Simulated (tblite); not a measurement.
Compound: C₄H₈N₄OSi.
SMILES with atom numbers: `[CH3:1][c:2]1[n:3][cH:4][n:5][n:6][c:7]1[O:8][SiH2:9][NH2:10]` (hydrogens: H11, H12, H13 on C1; H14 on C4; H15, H16 on Si9; H17, H18 on N10)

The geometry is computed with GFN2-xTB (gas phase).

Problem. What internal coordinates does the optimisation give?

Solution. 
| bond | length (bohr) | order |
| --- | --- | --- |
| C1–C2 | 2.809 | single |
| C2–N3 | 2.482 | aromatic |
| N3–C4 | 2.525 | aromatic |
| C4–N5 | 2.471 | aromatic |
| N5–N6 | 2.481 | aromatic |
| N6–C7 | 2.495 | aromatic |
| C7–O8 | 2.480 | single |
| O8–Si9 | 3.141 | single |
| Si9–N10 | 3.241 | single |
| C2–C7 | 2.693 | aromatic |
| C1–H11, C1–H12, C1–H13 | 2.056 | single |
| C4–H14 | 2.041 | single |
| Si9–H15 | 2.767 | single |
| Si9–H16 | 2.749 | single |
| N10–H17, N10–H18 | 1.906 | single |

Bonds in one row agree within 0.02 bohr and their mean is given. Orders are formal, as drawn. A selection of angles:
| angle | degrees |
| --- | --- |
| C2–C1–H11 | 109.5 |
| H11–C1–H12 | 107.5 |
| H11–C1–H13 | 110.0 |
| C1–C2–N3 | 120.0 |
| C1–C2–C7 | 121.3 |
| N3–C2–C7 | 118.8 |
| C2–N3–C4 | 116.6 |
| N3–C4–N5 | 125.8 |
| N3–C4–H14 | 117.0 |
| N5–C4–H14 | 117.1 |
| C4–N5–N6 | 118.8 |
| N5–N6–C7 | 119.7 |
| N6–C7–O8 | 119.6 |
| C2–C7–N6 | 120.3 |
| C2–C7–O8 | 120.1 |
| C7–O8–Si9 | 126.0 |
| O8–Si9–N10 | 108.3 |
| O8–Si9–H15 | 106.6 |
| O8–Si9–H16 | 98.5 |
| N10–Si9–H15 | 117.7 |
| N10–Si9–H16 | 109.4 |
| H15–Si9–H16 | 114.4 |
| Si9–N10–H17 | 119.4 |
| Si9–N10–H18 | 116.8 |
| H17–N10–H18 | 110.2 |

Dihedral angles: N6–C7–O8–Si9 1° (synperiplanar); C7–O8–Si9–N10 -54° (synclinal). The mirror-image conformer, all signs reversed, is as good.

Of the pairs four or more bonds apart, N6···H18 is among the closest relative to their van der Waals radii: 2.47 Å, 90 % of the sum of Bondi's values. O8 (silyl ether oxygen) is bent (angle 126.0°). The C–N distances run from 1.308 Å (C4–N5, aromatic) to 1.336 Å (N3–C4, aromatic), a spread of 0.028 Å. N10 (silicon-bound nitrogen) is pyramidal (angles 119.4°, 116.8° and 110.2°, sum 346.4°, 0.25 Å off the plane of its three neighbours). The 6-membered ring C2–N3–C4–N5–N6–C7 has internal angles of 116.6° to 125.8°; it is planar, 0.00 Å rms from its mean plane, widest ring torsion 0°. Si9 (oxygen-bound silicon) is distorted tetrahedral (angles from 98.5° to 117.7°). The 2 C–C bonds span 1.425 Å (C2–C7, aromatic) to 1.486 Å (C1–C2, drawn single), a spread of 0.061 Å.

Point group: C1 (no symmetry element, even within 0.4 Å). Its GFN2-xTB frequencies are all real (lowest 38 cm⁻¹). The numbers are those of one conformer (N6–C7–O8–Si9 1°, C7–O8–Si9–N10 -54°, O8–Si9–N10–H -175° and 48°).

Wall time of the runs with 18 atoms in the input: GFN2-xTB harmonic vibrations run, 1.1 s; GFN2-xTB geometry optimisation, 1.2 s. They ran on one thread of Intel Xeon at 2.7 GHz. Each time covers all that its run computed. The hosts were shared with other jobs, which can slow a run.
